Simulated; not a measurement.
Reaction (ligand exchange at the Si–C bond): `CCC[SiH2]S` + `[OH][AlH2]` → `[AlH2][O][SiH2]S` + propane

Calculated with an electronic-structure code (gas phase, PBE0-D4/def2-TZVP geometries, no zero-point term in ΔE). CBS: MP2 limit from def2 TZ/QZ plus the TZ coupled-cluster correction, frozen cores. This one scheme is used for every species. Functionals use def2-TZVPP. B3LYP here is the variant with VWN-RPA as its local correlation; programs differ in this. One conformer a species, not always the lowest.

```json
{"level": "r2SCAN-D4", "ΔE (kJ/mol)": "-124.8"}
{"level": "B3LYP-D4", "ΔE (kJ/mol)": "-128.0"}
{"level": "HF/def2-QZVPP", "ΔE (kJ/mol)": "-153.8"}
{"level": "SCS-MP2/def2-QZVPP", "ΔE (kJ/mol)": "-130.1"}
```

(1) What does CCSD(T)/CBS give? (Best estimate.)

Largest T1 diagnostic among the species: 0.012.

Results:

(1) The calculation gave: -124.1 kJ/mol. The listed levels differ from it by -0.7, -3.9, -29.7, -6.0 kJ/mol.

From PBE to PBE0 (25 % exact exchange), in def2-TZVPP and without D4, ΔE moves by −5.9 kJ/mol. The D4 term adds +4.2 kJ/mol with B3LYP and +2.6 kJ/mol with PBE0; it sums over pairs of atoms, weighted by their polarisabilities, and B3LYP, whose exchange is more repulsive, gets the larger term.

CCSD(T)/CBS has its own doubt, a few kJ/mol and more with outer-core shells, so smaller differences from it don't rank the levels.

Wall-clock times of runs on species here (5 to 15 atoms): PBE0-D4/def2-TZVPP single point (4 runs), 0.7 to 3.7 s each on 2 threads, plus one NVIDIA H100 GPU for one of the runs; PBE0-D4/def2-TZVP vibrational analysis (3 runs), 22 s to 2.3 min each on 2 threads. They ran on AMD EPYC 7R13 or Arm Neoverse V2 (where recorded). Some hosts and some GPUs were shared, and the program was a development build.
